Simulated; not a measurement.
Sr2+, 36 electrons, occupied as [Kr].

Method: Dirac Kohn-Sham, PBEsol, spin-unpolarised, spherical densities, finite nucleus; Fermi nuclear charge, rms radius 4.224 fm; computed with a radial shooting solver on a logarithmic mesh with Libxc functionals.

Energy parts (hartree):
total: -3177.23057
kinetic: 3272.50924
electron-nucleus: -7650.81020
Hartree: 1303.90081
exchange-correlation: -102.83043

Orbitals (lengths in bohr, moments of r in powers of bohr; r(90%) holds 90 % of the orbital's charge):
orbital,occ.,eigenvalue (hartree),<r^2>,r(90%),<r>,small-component weight
1s1/2,2,-585.5510,0.002069,0.0701,0.03918,1.91e-02
2s1/2,2,-79.72630,0.03505,0.267,0.1723,3.83e-03
2p1/2,2,-72.61816,0.02671,0.241,0.1475,3.83e-03
2p3/2,4,-70.10693,0.02812,0.247,0.1517,3.73e-03
3s1/2,2,-12.75821,0.2783,0.731,0.4923,9.67e-04
3p1/2,2,-10.17750,0.2824,0.747,0.4916,9.15e-04
3p3/2,4,-9.79215,0.2944,0.763,0.5021,8.87e-04
3d3/2,4,-5.25819,0.3003,0.805,0.4962,7.71e-04
3d5/2,6,-5.19091,0.3047,0.810,0.4999,7.63e-04
4s1/2,2,-2.00973,2.075,1.98,1.352,1.84e-04
4p1/2,2,-1.37093,2.674,2.28,1.526,1.45e-04
4p3/2,4,-1.32719,2.785,2.32,1.558,1.40e-04

The highest occupied level is 4p3/2 at -36.115 eV. The density falls to 0.001 e/bohr^3 at r = 3.33 bohr. For comparison, the ionisation energy in NIST's Atomic Spectra Database is 42.884 eV (measured). In exact Kohn-Sham theory the highest level is minus the ionisation energy, but local and semilocal functionals leave it too shallow, through self-interaction and a potential that decays too fast; potentials with the right tail come closer. The electron density at the nucleus is 6.087e+04 e/bohr^3. Summed over all electrons, <r^2> = 26.21 bohr^2, which gives a Langevin (diamagnetic) susceptibility term of -20.8 x 10^-6 cm^3/mol.

Run time: the run behind this took 0.11 s on one thread (processor not recorded).
